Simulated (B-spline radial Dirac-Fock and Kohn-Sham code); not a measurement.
Kohn-Sham estimates against Dirac-Fock for the levels of Am²³⁺

System: Am²³⁺ in the configuration [Xe] 4f14 5d4.

The density-functional columns are spherical, spin-unpolarised Dirac-Kohn-Sham results without Breit or QED terms: −ε is minus the orbital energy of the initial state and ΔSCF the difference of two total energies. The reference in the last column comes from Dirac-Fock energy differences between relaxed states, corrected for Breit and QED terms. All numbers are from an atomic code on a B-spline grid, in eV; a selection of levels is shown. The Kohn-Sham columns are given as differences from the reference. For the 1s level of heavy atoms much of the gap between ΔSCF and the reference is the Breit and QED part, -824.9 eV here; for other levels the error of the functional can be larger.

| level | LDA −ε − DF | LDA ΔSCF − DF | Dirac-Fock |
| --- | --- | --- | --- |
| K | -0.5 | +824.6 | 125546.3 |
| L1 | -196.9 | -27.5 | 24388.3 |
| L2 | -117.5 | +102.1 | 23526.2 |
| L3 | -166.3 | +3.1 | 19085.0 |
| M1 | -130.7 | -71.5 | 6707.8 |
| M2 | -104.5 | -40.9 | 6317.8 |
| M3 | -106.9 | -51.5 | 5275.7 |
| M4 | -81.4 | -16.4 | 4667.5 |
| M5 | -84.8 | -22.5 | 4462.4 |
| N1 | -80.5 | -49.1 | 2180.8 |
| N2 | -69.1 | -37.6 | 2002.3 |
| N3 | -67.8 | -38.7 | 1721.5 |
| N4 | -51.7 | -22.4 | 1437.7 |
| N5 | -51.6 | -22.9 | 1386.4 |
| N6 | -30.7 | -0.8 | 1013.2 |
| N7 | -31.2 | -1.6 | 999.8 |
| O1 | -27.5 | -9.1 | 885.7 |
| O2 | -18.6 | -0.6 | 807.2 |
| O3 | -19.1 | -2.6 | 729.0 |
| O4,5 | -13.5 | +2.0 | 607.5 |

Values without a named source are computed, but for edge energies of neutral atoms, which are taken from tables.
